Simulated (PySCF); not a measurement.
**Magnetisability: `C[S](C)->[Cu][C](F)(F)F`, C₃H₆CuF₃S**

Geometry:
```csv
atom,x (Å),y (Å),z (Å)
Cu1,0.775,0.399,-0.952
S2,0.640,0.322,1.332
C3,0.248,-1.437,1.610
C4,-1.015,1.032,1.615
H5,-0.550,-1.755,0.947
H6,-0.040,-1.563,2.650
H7,1.151,-2.005,1.407
H8,-1.741,0.570,0.953
H9,-1.285,0.872,2.655
H10,-0.949,2.096,1.412
C11,0.715,0.377,-2.956
F12,-0.421,-0.212,-3.498
F13,1.735,-0.306,-3.592
F14,0.736,1.609,-3.583
```

Method used: PySCF 2.14.0, GIAO KT3/def2-SVP (def2-TZVP on Cu) magnetisability, rotational g tensor and spin-rotation constants, non-relativistic, gas phase. Geometry: GFN2-xTB.

(1) What are the magnetisability and the molar susceptibility?

(2) Split it along the inertial axes a, b, c into diamagnetic and paramagnetic parts about the centre of mass, with the quadrupole moment.

(3) And the rotational g tensor?

Results:

(1) Isotropic -1462 × 10⁻³⁰ J/T², or -88.0 × 10⁻⁶ cm³/mol; principal values -1498, -1460, -1428 × 10⁻³⁰ J/T², anisotropy 61 × 10⁻³⁰ J/T² (root of half the summed squared differences of the principal values). The susceptibility is in cgs units.

(2) 
| axis | χ (10⁻⁶ cm³/mol) | diamagnetic (10⁻⁶ cm³/mol) | paramagnetic (10⁻⁶ cm³/mol) | summed x² of all electrons (Å²) | quadrupole Θ (D Å) |
| --- | --- | --- | --- | --- | --- |
| a | -90.0 | -527.2 | 437.2 | 438.3 | -0.41 |
| b | -87.9 | -2074.6 | 1986.7 | 73.6 | +3.51 |
| c | -86.1 | -2171.5 | 2085.3 | 50.7 | -3.10 |

Anisotropies 2χaa − χbb − χcc = -6.0 and 2χbb − χaa − χcc = +0.3 × 10⁻⁶ cm³/mol. Θ is traceless in Buckingham's convention.

(3) 
```csv
axis,rotational constant (GHz),g,nuclear part,electronic part
a,2.7902,-0.0172,0.5559,-0.5731
b,0.5674,-0.0047,0.5249,-0.5296
c,0.5455,-0.0039,0.5305,-0.5345
```
Asymmetric top; isotopes 12C, 63Cu, 19F, 1H, 32S; no vibrational averaging.

Time and hardware: the PySCF run behind this (14 atoms in its input) took 61 s on one thread of Arm Neoverse V1, with a peak memory of 1 GiB. The host was shared with other jobs.
